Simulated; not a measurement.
Computed with an electronic-structure code on PBE0-D4/def2-TZVP structures; ΔE is electronic, products minus reactants. CCSD(T)/CBS is the MP2 limit (def2-TZVPP, def2-QZVPP) plus CCSD(T) − MP2 in def2-TZVPP, frozen cores. DFT in def2-TZVPP. For Br, Ge outer-core shells are correlated without core-valence functions, which leaves a few kJ/mol of doubt a bond. Scalar relativity is left out up to krypton. Each species was taken in one conformer, which may not be the lowest.

Reaction (redistribution): `N[CH2][GeH2][SiH3]` + `O[SiH](O)Br` → `[OH][GeH2][SiH3]` + `NC[SiH](O)Br`

```json
{"species": "`N[CH2][GeH2][SiH3]`", "PBE energy (Eh)": "-2464.19796"}
{"species": "`O[SiH](O)Br`", "PBE energy (Eh)": "-3015.43813"}
{"species": "`[OH][GeH2][SiH3]`", "PBE energy (Eh)": "-2444.82537"}
{"species": "`NC[SiH](O)Br`", "PBE energy (Eh)": "-3034.78406"}
```

**Question.** Work out ΔE.

**Answer.** ΔE = (-2444.82537) + (-3034.78406) − (-2464.19796) − (-3015.43813) = 0.02666 Eh = +16.7 kcal/mol. CCSD(T)/CBS gives +19.7 kcal/mol.

Largest T1 diagnostic among the species: 0.012.

From PBE to PBE0 (25 % exact exchange), in def2-TZVPP and without D4, ΔE moves by +1.4 kcal/mol.

Wall-clock times of runs on species here (7 to 13 atoms): PBE0-D4/def2-TZVPP single point (4 runs), 1.8 to 6.5 s each on 2 to 4 threads; PBE0-D4/def2-TZVP vibrational analysis (2 runs), 64 s to 2.4 min each on 2 threads. They ran on AMD EPYC 7R13 or Arm Neoverse V2 (where recorded). Some hosts were shared, and the program was a development build.
